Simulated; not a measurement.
Consider the cleavage of the In–Zn bond: `[OH][InH][ZnH]` + HCl → `[OH][InH][Cl]` + `[ZnH2]`.

Computed with an electronic-structure code on PBE0-D4/def2-TZVP structures; ΔE is electronic, products minus reactants. CCSD(T)/CBS is the MP2 limit (def2-TZVPP, def2-QZVPP) plus CCSD(T) − MP2 in def2-TZVPP, frozen cores. This one scheme is used for every species. Functionals use def2-TZVPP. def2 core potentials past Kr. For In outer-core shells are correlated without core-valence functions, which leaves a few kJ/mol of doubt a bond. Scalar relativity is left out up to krypton. Each species was taken in one conformer, which may not be the lowest.

| level | ΔE (eV) |
| --- | --- |
| ωB97M-V | -0.57 |
| CCSD/CBS(def2) | -0.51 |

(1) What does CCSD(T)/CBS give? (An estimate is asked.)

Largest T1 diagnostic among the species: 0.017.

## Answers

(1) Computed: -0.51 eV. The listed levels differ from it by -0.06, 0.00 eV.

Leaving LDA and LC-ωPBE aside and taking each functional with its dispersion term where it has one, the values, not all of them listed here, spread over 0.22 eV, from B97M-V to PBE-D4. From BLYP to BHLYP (50 % exact exchange), in def2-TZVPP and without D4, ΔE moves by −0.08 eV. At CCSD(T), def2-SVP lies +0.04 eV from the extrapolated value and def2-TZVPP −0.03 eV.

Wall-clock times of runs on species here (2 to 6 atoms): CCSD(T)/def2-QZVPP single point, 0.95 s on 2 threads; PBE0-D4/def2-TZVP vibrational analysis (4 runs), 1.5 to 61 s each on 2 to 4 threads. The processor was Arm Neoverse V1 (where recorded). Some hosts were shared, and the program was a development build.
